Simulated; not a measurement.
`CO[SiH2][AlH2]` + `NC#C[SiH3]` → `[AlH2][NH]C#C[SiH3]` + `CO[SiH3]` at 700 K and 1 bar (cleavage of the Al–Si bond).

Program: an electronic-structure code. Geometries: PBE0-D4/def2-TZVP. ΔE: electronic, gas phase. CCSD(T)/CBS adds triple-zeta CCSD(T) − MP2 to the extrapolated MP2 energy (def2 sets, frozen cores). Each species was taken in one conformer, which may not be the lowest.

```tsv
species	CCSD(T)/CBS energy (Eh)	H − E (kJ/mol)	S (J/(mol·K))
`CO[SiH2][AlH2]`	-648.52635	273.0	487.7
`NC#C[SiH3]`	-422.82576	227.8	433.2
`[AlH2][NH]C#C[SiH3]`	-665.46726	258.9	511.4
`CO[SiH3]`	-405.93001	235.1	385.6
```

H − E and S are ideal-gas, rigid-rotor, harmonic terms from PBE0-D4/def2-TZVP, for one conformer and one mirror image of each species. 1 Eh = 2625.50 kJ/mol, R = 8.31446 J/(mol·K).

Q: By hand: ΔE, ΔH, ΔS and ΔG.

A: ΔE = (-665.46726) + (-405.93001) − (-648.52635) − (-422.82576) = -0.04516 Eh = -118.6 kJ/mol. Δ(H − E) = 258.9 + 235.1 − 273.0 − 227.8 = -6.8, so ΔH = -125.4 kJ/mol. ΔS = 511.4 + 385.6 − 487.7 − 433.2 = -23.9 J/(mol·K). ΔG = -125.4 − 700 × (-23.9)/1000 = -108.7 kJ/mol.

Q: By hand: the equilibrium constant, and the temperature at which ΔG would vanish if ΔH and ΔS stayed fixed.

A: log₁₀ K = −ΔG/(RT ln 10) = 8.1. ΔG = 0 at ΔH/ΔS = 5247 K, far beyond where these terms or the molecules hold.

ΔH outweighs TΔS. A doubt of 5 kJ/mol in ΔE shifts log₁₀ K by 0.4 here. Other conformers and mirror images would add mixing entropy, several J/(mol·K) or more a flexible species. Modes under 60 cm⁻¹, often nearly free rotors, make the harmonic entropy too high. These are equilibria of isolated gas molecules and say nothing of rates. Largest T1 diagnostic: 0.014 (customary marks: 0.02 for closed shells, 0.045 for open ones).

Wall times of runs on species here (9 to 11 atoms): PBE0-D4/def2-TZVP relaxation (4 runs), 15 to 75 s each; PBE0-D4/def2-TZVP vibrational analysis (4 runs), 80 s to 3.5 min each. They ran on 2 to 4 threads of Arm Neoverse V1 (where recorded). Some hosts were shared with other jobs. The program was a development build.
